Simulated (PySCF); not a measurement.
C6H4F2: calculation against experiment

**What was measured.**

NIST CCCBDB Release 22 (SRD 101), experimental dipoles lists, for the gas: dipole moment (dielectric constant against temperature) 1.58 D.

The runs below try to reproduce these values; the comparison stands at the end.

Species: C6H4F2.
SMILES with atom numbers: `[F:1][c:2]1[cH:3][cH:4][cH:5][c:6]([F:7])[cH:8]1` (hydrogens: H9 on C3; H10 on C4; H11 on C5; H12 on C8)

Structure used (GFN2-xTB), in Å, numbered top down from 1:
```xyz
12
C6H4F2 angstrom
F     -1.6000   -2.1684   -0.1479
C     -0.7942   -1.0934   -0.0743
C      0.5717   -1.2812    0.0434
C      1.3930   -0.1693    0.1183
C      0.8590    1.1073    0.0751
C     -0.5120    1.2520   -0.0431
F     -1.0389    2.4892   -0.0858
C     -1.3646    0.1658   -0.1195
H      0.9722   -2.2815    0.0749
H      2.4597   -0.2991    0.2112
H      1.4856    1.9824    0.1317
H     -2.4303    0.2955   -0.2101
```

The PySCF runs (gas phase, on this GFN2-xTB geometry; no spin–orbit coupling):

| level | job | basis functions | wall time |
| --- | --- | --- | --- |
| PBE0/pcSseg-1 | shieldings, ring-centre shieldings, charges and field gradients | 156 | 21 s |

Hardware: one thread, Arm Neoverse V1, no GPU, shared host.

Results beside the measurements:

**Dipole moment.** Measured: 1.58 D (NIST CCCBDB Release 22 (SRD 101), experimental dipoles).

| level | computed (D) | computed − measured (D) | % (from the printed values) |
| --- | --- | --- | --- |
| PBE0/pcSseg-1 | 1.53 | -0.05 | -3 |

The computed dipoles belong to one fixed geometry; measured ones are averaged over vibrations unless marked μe. Magnitudes are compared, not signs.

No measured geometry was used, and the causes of the misses weren't examined.
